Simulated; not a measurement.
Cu(CO)I (CuCIO). Charge 0, multiplicity 1. Geometry PBE0-D4/def2-SVP, basis def2-TZVP.

```xyz
4

Cu   -0.3699   -0.4590    0.1085
C     0.7519    0.9456   -0.2315
O     1.4455    1.8117   -0.4406
I    -1.8275   -2.2983    0.5635
```

| run | HOMO (eV) | LUMO (eV) |
| --- | --- | --- |
| A | -7.09 | -2.55 |
| B | -6.59 | -3.03 |
| C | -6.92 | -2.62 |
| D | -6.71 | -2.85 |
| E | -8.94 | 1.08 |
| F | -6.26 | -3.35 |

In the def2 sets I takes a core potential; there is no spin–orbit coupling. B3LYP takes the VWN-RPA correlation.

Problem. The runs used B3LYP, HF, PBE0, r2SCAN, r2SCAN0, r2SCANh. Estimate which is which.

Solution. A r2SCAN0 (25 % exact exchange); B r2SCANh (10 % exact exchange); C PBE0 (25 % exact exchange); D B3LYP (20 % exact exchange); E HF (100 % exact exchange); F r2SCAN (0 % exact exchange). Exact exchange lowers occupied and raises empty levels; among semilocal functionals meta-GGAs tend to open the gap a little, and such runs are hard to tell apart. The gap grows from 2.91 eV (r2SCAN) to 10.02 eV (HF).

Timing: 6 timed runs behind this (inputs of 4 atoms) needed 1.7 to 2.6 s of wall time each (median 1.9 s), on 4 threads of AMD EPYC 7B13. Of these: PBE0-D4/def2-TZVP single point, 1.7 s. The hosts were shared, and the program was a development build.
